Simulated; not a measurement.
The dubnium ion Db3+, configuration [Rn] 5f14 6d2 (the NIST ground configuration).

Calculated with a radial shooting solver on a logarithmic mesh with Libxc functionals: non-relativistic Kohn-Sham, LDA (Slater exchange, Perdew-Wang correlation), spin-unpolarised, spherical densities, point nucleus; relativity is left out, which matters for an element this heavy.

Energy parts (eV):
total: -955588.75
kinetic: 955360.94
electron-nucleus: -2265062.17
Hartree: 368504.13
exchange-correlation: -14391.66

Orbitals (lengths in bohr, moments of r in powers of bohr; <r^-3> diverges for s and p1/2; r(max) is where P^2 peaks):
orbital  occ.  eigenvalue (eV)  <r^-3>       <r^4>      <r^2>    r(max)
1s          2        -132144.0       -   1.925e-07  0.0002767  0.009563
2s          2        -23563.61       -  0.00002947   0.004206   0.05155
2p          6        -22905.20   42500  0.00001812   0.003076   0.03981
3s          2        -6218.087       -   0.0009095    0.02484    0.1382
3p          6        -5885.153    9898   0.0007778    0.02250    0.1291
3d         10        -5260.858    1828   0.0004824    0.01681   0.09999
4s          2        -1696.707       -     0.01599     0.1067    0.2964
4p          6        -1535.621    2725     0.01597     0.1056    0.2919
4d         10        -1232.707   470.9     0.01547     0.1014    0.2779
4f         14        -806.9615   130.2     0.01321    0.08849    0.2296
5s          2        -401.7818       -      0.2458     0.4204    0.5882
5p          6        -333.9937   728.2      0.2838     0.4479    0.5998
5d         10        -212.1536   109.4      0.4063     0.5234    0.6265
5f         14         -62.7651   19.73       1.280     0.8430    0.6979
6s          2         -78.2083       -       6.019      2.053     1.240
6p          6         -58.3022   116.6       9.304      2.519     1.340
6d          2         -29.0445   10.22       32.68      4.553     1.690

The highest occupied level is 6d at -29.044 eV. Virial ratio -V/T = 2.00024. For comparison, the ionisation energy in NIST's Atomic Spectra Database is 33 eV (theoretical). In exact Kohn-Sham theory the highest level is minus the ionisation energy, but local and semilocal functionals leave it too shallow, through self-interaction and a potential that decays too fast; potentials with the right tail come closer.

Beside tabulated values, note that spin-unpolarised runs miss the spin-polarisation part of the exchange energy of open shells.

The calculation behind this took 0.18 s on one thread (processor not recorded).
